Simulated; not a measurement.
C2H6AlO (`C[O][Al][CH3]`) radical, relaxed with UKS PBE0-D4/def2-TZVP from a PBE-D4/def2-SVP geometry. The force threshold is 0.005 eV/Å; the program also tests the step.

The species carries charge 0 and has multiplicity 2.

Start:

```xyz
10

C     1.319   -0.536   -1.273
O     1.427    0.209   -0.093
Al    0.470    0.830    1.196
C    -1.493    0.489    1.244
H     0.274   -0.857   -1.499
H     1.945   -1.457   -1.218
H     1.683    0.052   -2.147
H    -1.828   -0.029    0.320
H    -2.051    1.443    1.347
H    -1.746   -0.144    2.121
```

**Question.** By how much does the energy fall, and how many steps does the optimiser take? (Best estimate.)

**Answer.** The calculation gave: 5.31 kJ/mol, in 35 steps, 7 of them rejected.

**Question.** Which bonds change most? (Best estimate.)

**Answer.** Computed: O2–Al3 from 1.721 to 1.693 Å; C1–H5 from 1.117 to 1.098 Å; C1–H7 from 1.114 to 1.095 Å; C1–H6 from 1.114 to 1.095 Å.

**Question.** Give the relaxed structure. (An estimate is asked.)

**Answer.** The program gave:
```xyz
10

C     1.278   -0.600   -1.160
O     1.419    0.363   -0.159
Al    0.440    1.092    1.014
C    -1.448    0.532    1.148
H     0.257   -1.001   -1.219
H     1.959   -1.439   -0.977
H     1.530   -0.172   -2.136
H    -1.922    0.603    0.164
H    -2.019    1.136    1.855
H    -1.494   -0.513    1.470
```

Wall-clock times of runs on this molecule (10 atoms): PBE0-D4/def2-SVP single point, 1.4 s; PBE0-D4/def2-TZVP vibrational analysis, 97 s; PBE0-D4/def2-TZVP relaxation, 98 s. They ran on 4 threads (processor not recorded). The program was a development build.
